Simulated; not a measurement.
`[F][Ga]([F])[SiH3]` and `C=[CH][Ga]([F])[F]` differ in one atom or group.

PBE0-D4/def2-TZVP geometries, multiplicity 1. Each molecule was computed in one conformer, which needn't be the lowest.

Scalar relativity is left out up to krypton.

| property | `[F][Ga]([F])[SiH3]` |
| --- | --- |
| HOMO–LUMO gap (PBE0/def2-TZVPP) / eV | 7.32 |
| HOMO–LUMO gap (ωB97M-V/def2-TZVPP) / eV | 11.18 |
| size of the dipole moment (B3LYP/def2-TZVPP) / D | 3.64 |
| LUMO energy (PBE0/def2-TZVPP) / eV | -1.76 |
| LUMO energy (B3LYP/def2-TZVPP) / eV | -2.01 |
| HOMO–LUMO gap (PBE/def2-TZVPP) / eV | 5.28 |

Problem. What does the change do to each property? (Best estimate.)

Solution. The program gave:
```csv
property,`C=[CH][Ga]([F])[F]`,shift
HOMO–LUMO gap (PBE0/def2-TZVPP) / eV,7.22,-0.10
HOMO–LUMO gap (ωB97M-V/def2-TZVPP) / eV,11.44,0.26
size of the dipole moment (B3LYP/def2-TZVPP) / D,3.72,0.08
LUMO energy (PBE0/def2-TZVPP) / eV,-1.73,0.03
LUMO energy (B3LYP/def2-TZVPP) / eV,-1.99,0.02
HOMO–LUMO gap (PBE/def2-TZVPP) / eV,5.17,-0.11
```

Dipoles are sizes alone; their direction can turn.

B3LYP here is the variant with VWN-RPA as its local correlation; programs differ in this.

Positive LUMOs are unbound, so they and the gaps depend on the basis.

Wall times of runs on species here (7 to 8 atoms): PBE0-D4/def2-TZVPP single point (2 runs), 1.3 to 1.6 s each; PBE0-D4/def2-TZVP vibrational analysis (2 runs), 49 to 58 s each. They ran on 4 threads of Intel Xeon 6975P-C (where recorded). Some hosts were shared, so the times are rough. The program was a development build.
